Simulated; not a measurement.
The numbers below are computed, except where a source is named.
Question: Ra XXXVII, configuration [Kr] 4d10 4f6. Code: a radial shooting solver on a logarithmic mesh with Libxc functionals. Model: scalar-relativistic Kohn-Sham, BLYP, spin-polarised, spherical densities, finite nucleus; open shells are filled with parallel spins first (spin-orbit coupling, left out, can overturn this in heavy ions); Fermi nuclear charge, rms radius 5.7211 fm. Some entries of the table are withheld. Estimate them.

orbital  occ.  eigenvalue (eV)  <r^2> (bohr^2)  r(max) (bohr)
1s down     1        -105478.8       0.0002963       0.008785
1s up       1        -105478.8       0.0002963       0.008785
2s up       1        -20483.84        0.004452        0.05166
2s down     1        -20483.51        0.004452        0.05166
2p up       3        -17480.96        0.003895        0.04363
2p down     3        -17480.68        0.003894        0.04363
3s up       1        -6079.586         0.02836         0.1458
3s down     1        -6070.953         0.02831         0.1457
3p up       3        -5233.954         0.02986         0.1473
3p down     3        -5224.968         0.02980         0.1472
3d up       5        -4451.849         0.02474         0.1202
3d down     5        -4444.932         0.02466         0.1201
4s up       1              (1)          0.1235         0.3194
4s down     1              (2)          0.1238         0.3196
4p up       3        -2107.142             (3)         0.3366
4p down     3        -2095.571             (4)         0.3369
4d up       5              (5)          0.1441         0.3354
4d down     5              (6)          0.1448         0.3358
4f up       6        -1495.197          0.1289         0.2838
4f down     0        -1481.859          0.1299         0.2846

Answer: 
(1) 4s up eigenvalue (eV): -2399.076
(2) 4s down eigenvalue (eV): -2386.692
(3) 4p up <r^2> (bohr^2): 0.1386
(4) 4p down <r^2> (bohr^2): 0.1390
(5) 4d up eigenvalue (eV): -1804.046
(6) 4d down eigenvalue (eV): -1792.542

Timing: the run behind this took 0.21 s of wall time on one thread (processor not recorded).
